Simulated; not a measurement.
Spin states of [ReO]+, started linear. Each multiplicity (1, 7) was relaxed separately, from its own PBE0/def2-TZVP with def2 ECPs geometry; that of the singlet:

```xyz
2

Re     0.0223     0.0094    -0.8020
O     -0.0223    -0.0094     0.8020
```

Charge 1. Energies are electronic, without zero-point terms. Runs at multiplicity 3, 5 are not shown (unconverged, doubtful or too high), so this orders the listed states alone. The multiplicity alone is fixed; the spatial state is the one that the search reached.

Results with frozen-core CCSD(T)/def2-TZVP with def2 ECPs (restricted for the singlet, unrestricted otherwise):

| state | ΔE (kcal/mol) | <S²> of the reference | point group | bonding | Hessian |
|---|---|---|---|---|---|
| singlet | 0.0 | 0.00 | C∞v | same bonds | minimum |
| septet | 23.5 | 12.03 | C∞v | same bonds | minimum |

- singlet: Bonds (Å): Re1–O2 1.635.
- septet: Bonds (Å): Re1–O2 1.939.

Frozen orbitals beyond the core potentials: 1. Spin–orbit coupling is left out, which matters for heavy atoms.
singlet: The log notes that the restricted HF determinant, a minimum among restricted ones, is lowered by spin polarisation, as is common in HF with low-lying triplets, stretched bonds or diradicals.
singlet: A triplet lies lower and the symmetry allows degenerate orbitals, so this restricted singlet may rest on one determinant of a state that needs two.
